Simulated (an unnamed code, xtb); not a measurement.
One start, two levels: C2H9FSi2 (intended: SMILES CC(F)([SiH3])[SiH3]), flat 2D drawing with 0.05 A of noise.

```xyz
14

C     -1.1447     0.3414     0.1185
C      0.3566    -0.1920    -0.0099
F      1.9906    -0.6275    -0.3720
Si     0.2698    -1.3023     1.1140
Si     0.6393     1.0891    -1.3152
H     -1.2150     1.2139    -0.5652
H     -1.3254    -0.3098     0.9462
H     -2.2056     0.7014     0.3769
H     -1.1924    -0.9962     1.4598
H      1.5658    -1.6444     0.9301
H      0.1552    -2.3914     2.1549
H      2.0140     0.6146    -1.5563
H     -0.7632     1.4799    -1.1400
H      0.8549     2.0234    -2.1420
```
Charge 0, spin multiplicity 1.

With GFN2-xTB (xtb) the first stationary point (minimum) lies 22.37 eV below the start; it rearranges (lost C2–F3, Si5–H14; formed C2–H14, F3–Si5), SMILES C[C@@H]([SiH3])[SiH2]F; point group C1.

Task: What does PBE0/def2-TZVP, restricted (unnamed code) give from the same start?

Result: A different structure: the first stationary point (minimum of the loosely bound pieces) lies 21.75 eV below the start; it ends as separated C2H7FSi2 + H2 (closest contact H9···H10 3.3 Å), SMILES C=C([SiH3])[SiH2]F.[H][H]; point group C1.
Distances (Å): C1–C2 1.338, C1–H6 1.089, C1–H8 1.090, C2–Si4 1.854, C2–Si5 1.870, F3–Si4 1.603, Si4–H10 1.484, Si4–H11 1.484, Si5–H12 1.486, Si5–H13 1.488, Si5–H14 1.488, H7–H9 0.747; angles (°): C2–C1–H6 122.5, C2–C1–H8 122.3, H6–C1–H8 115.3, C1–C2–Si4 117.7, C1–C2–Si5 119.7, Si4–C2–Si5 122.7, C2–Si4–F3 109.9, C2–Si4–H10 111.6, C2–Si4–H11 109.6, F3–Si4–H10 106.4, F3–Si4–H11 108.2, H10–Si4–H11 111.0, C2–Si5–H12 110.7, C2–Si5–H13 108.9 (the first ones only); closest contact between the pieces: H9···H10 3.33. PBE0: The intended structure (SMILES CC(F)([SiH3])[SiH3]) lies 0.73 eV higher at this level.
PBE0: Distances between the pieces and their soft modes are only loosely converged. Bonds are judged by distance (1.2 times the sum of covalent radii, 1.32 for bridging hydrogen, 1.5 where pieces are held stiffly; atoms across a flat four-ring of two O, N, S or halogen bridges, and doubly bridged s-block atoms, are not joined).
